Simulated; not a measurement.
The same ligand exchange along the group F, Cl, Br.

Gas-phase electronic energies from the program, PBE0-D4/def2-TZVP geometries. CCSD(T)/CBS is the MP2 limit (def2-TZVPP, def2-QZVPP) plus CCSD(T) − MP2 in def2-TZVPP, frozen cores. This one scheme is used for every species. Functionals use def2-TZVPP. For Br outer-core shells are correlated without core-valence functions, which leaves a few kJ/mol of doubt a bond. Scalar relativity is left out up to krypton. One conformer a species, not always the lowest.

```tsv
reaction	PBE0-D4 (kcal/mol)	ωB97X-V (kcal/mol)	LDA (SPW92) (kcal/mol)	revPBE-D4 (kcal/mol)	CCSD(T)/CBS(def2) (kcal/mol)
`NBF` + `N=CO` → `N=COBN` + H–F	8.2	9.0	7.1	7.5	6.7
`NBCl` + `N=CO` → `N=COBN` + HCl	-1.8	-2.5	-3.8	-1.5	-3.3
`NBBr` + `N=CO` → `N=COBN` + HBr	-3.6	-4.6	-6.2	-3.5	-4.5
```

Largest T1 diagnostic: 0.014, for `N=COBN`.

Wall times of runs on species here: PBE0-D4/def2-TZVP vibrational analysis (8 runs), 1.2 s to 3 min each. They ran on 2 threads of various AMD EPYC and Arm Neoverse processors (where recorded). Some shared hosts; development build.
